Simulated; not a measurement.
`BOC(C)=O` + `[OH][GeH3]` → `CC(=O)[O][GeH3]` + `BO`  (substitution at a C–O bond)

Computed with an electronic-structure code on PBE0-D4/def2-TZVP structures; ΔE is electronic, products minus reactants. CBS: MP2 limit from def2 TZ/QZ plus the TZ coupled-cluster correction, frozen cores. This one scheme is used for every species. Functionals use def2-TZVPP. B3LYP here is the variant with VWN-RPA as its local correlation; programs differ in this. HSE06 is defined as in plane-wave codes. For Ge outer-core shells are correlated without core-valence functions, which leaves a few kJ/mol of doubt a bond. Scalar relativity is left out up to krypton.

(1) Is it downhill or uphill in electronic energy at CCSD(T)/CBS, and by how much? (An estimate is asked.)

(2) What do these levels give: PBE-D4, revPBE-D4, BLYP-D4, B97M-V, B3LYP-D4, r2SCANh-D4, HSE06-D4, r2SCAN, MP2/def2-SVP, CCSD(T)/def2-SVP, SCS-MP2/def2-TZVPP, MP2/CBS(def2)? (Best estimate.)

Largest T1 diagnostic among the species: 0.015.

Results:

(1) The calculation gave: Downhill: ΔE = -0.51 eV.

(2) Computed: PBE-D4 -0.55, revPBE-D4 -0.55, BLYP-D4 -0.53, B97M-V -0.53, B3LYP-D4 -0.52, r2SCANh-D4 -0.53, HSE06-D4 -0.53, r2SCAN -0.53, MP2/def2-SVP -0.62, CCSD(T)/def2-SVP -0.62, SCS-MP2/def2-TZVPP -0.50, MP2/CBS(def2) -0.52 eV.

Leaving LDA and LC-ωPBE aside and taking each functional with its dispersion term where it has one, the values, not all of them listed here, spread over 0.05 eV, from PBE-D4 to BHLYP-D4. LDA lies −0.06 eV from PBE without D4. The D4 term adds −0.03 eV with B3LYP and −0.02 eV with PBE0; it sums over pairs of atoms, weighted by their polarisabilities, and B3LYP, whose exchange is more repulsive, gets the larger term.

Wall times of runs on species here (5 to 11 atoms): HSE06-D4/def2-TZVPP single point, 0.86 s on 2 threads; PBE-D4/def2-TZVPP single point (4 runs), 0.4 to 2.8 s each on 2 to 4 threads; r2SCANh-D4/def2-TZVPP single point (4 runs), 0.7 to 6.5 s each on 2 to 4 threads; PBE0-D4/def2-TZVP vibrational analysis (4 runs), 11 s to 3.2 min each on 2 to 4 threads. They ran on Arm Neoverse V1 or Intel Xeon 6975P-C (where recorded). Some hosts were shared with other jobs. The program was a development build.
